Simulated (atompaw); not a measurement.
# PBE PAW (atompaw) dataset for Pt (Z = 78), non-relativistic all-electron reference.

The input file (atompaw 4.2.0.5):

```
Pt 78
GGA-PBE loggrid 2001 logderivrange -3 5 201
6 6 5 4 0 0
6 0 0.75
6 1 0.25
5 2 9
0 0 0
c
c
c
c
c
v
c
c
c
c
v
c
c
v
c
2
2.90 2.90 2.40 2.70
y
1.25
n
y
2.25
n
y
-0.15
n
bloechl sinc
bessel
PWSCFOUT
UPFDX 0.0125d0 UPFXMIN -7.d0 UPFZMESH 78.d0
END
```

Command:

```bash
atompaw < Pt.input > Pt.log
```

Resulting log (summary file):

```
[... start of the log left out ...]

 Exchange-correlation type: GGA, Perdew-Burke-Ernzerhof

 Radial integration grid is logarithmic
 r0 =   8.7953405E-05 h =   6.8603656E-03   n =      2001 rmax =   8.0000000E+01

 Non-relativistic calculation

 SCatom converged in   1 iterations
   nz     =  78.00
   delta  =       2.941342145532E-17

 Valence Electron Orbital energies:
  n  l      occupancy      energy
   6  0      7.5000000E-01 -3.2475058E-01
   6  1      2.5000000E-01 -8.2333561E-02
   5  2      9.0000000E+00 -5.6422903E-01

 Total energy
   Total                    :   -34669.52857371661958
   Valence                  :     -708.44873173136602

 PAW parameters:
       lmax =            2
         rc =    2.9108378342596501
        irc =         1518
   rc_shape =    2.9108378342596501
    rc_vloc =    2.4021023200592198
    rc_core =    2.7178337676707427

iter nodes cp cpmin cpmax 999 1 2.3770506E+00 -1.0000000E+02 2.6993963E+00
iter nodes del 999 1 1.5637063959179269
bsolv iter cp 1000 2.4061843864697949
iter nodes cp cpmin cpmax 1000 1 2.4061844E+00 -1.0000000E+02 2.6993963E+00
iter nodes del 1000 1 1.4281403042014458
terminating projector 1000
```

The run stopped because the iteration for the Blöchl projector did not settle.

The run took about 0.47 s on one core of a shared server CPU.
